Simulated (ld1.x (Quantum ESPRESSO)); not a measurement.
# Configuration tests for U (Z = 92) (TM)

ld1.x (Quantum ESPRESSO) 7.5 input, shortened:

```
&input
   title='U', zed=92., rel=1, dft='PZ', iswitch=3,
   config='[Rn] 5f3 6d1 7s2 7p0'
 /
 &inputp
   pseudotype=2, tm=.true., lloc=0,
   nlcc=.true., new_core_ps=.true.
 /
4
7P  2  1   0.00   0.00  3.75  3.75  0.0
6D  3  2   1.00   0.00  2.45  2.45  0.0
5F  4  3   3.00   0.00  1.50  1.50  0.0
7S  1  0   2.00   0.00  3.15  3.15  0.0
 &test
   configts(1)='5f3 6d1 7s2 7p0'
 /
```

Energies are relative to the spin-unpolarised reference configuration 5f3 6d1 7s2 7p0; without spin polarisation the order of configurations can differ from experiment. Spin-polarised rows fill each open shell by Hund’s rule, majority spin first. Not all tests gave a result: 1 of 9 tests not solved or not reliable.

| valence configuration | charge | ΔE all-electron (eV) | error AE − PS (meV) |
| --- | --- | --- | --- |
| 5f3 6d1 7s1 7p0 | +1 | 6.931 | -11 |
| 5f3 6d1 7s0 7p0 | +2 | 19.277 | -68 |
| 5f3 6d0 7s0 7p0 | +3 | 37.639 | -316 |
| 5f2 6d2 7s1 7p0 | +1 | 9.545 | -469 |
| 5f3 6d1 7s1.5 7p0 | +0.5 | 2.819 | -2.8 |
| 5f2 6d0 7s0 7p0 | +4 | 70.559 | -2048 |
| 5f3 6d1 7s1 7p1 | 0 | 3.281 | -6.7 |
| 5f3 6d1 7s2 7p0 (spin-polarised) | 0 | -1.339 | +575 |

Levels in the configuration 5f3 6d0 7s0 7p0:

```
level  all-electron (eV)  pseudo (eV)
   5f            -25.959      -26.620
```

These tests converged, but a pseudo level misses the all-electron one widely, so the file describes the atom poorly there or has found another state: 5f2 6d0 7s0 7p0: 5f by 2.9 eV.

The run behind this took 2.5 s of wall time on one thread (processor not recorded).
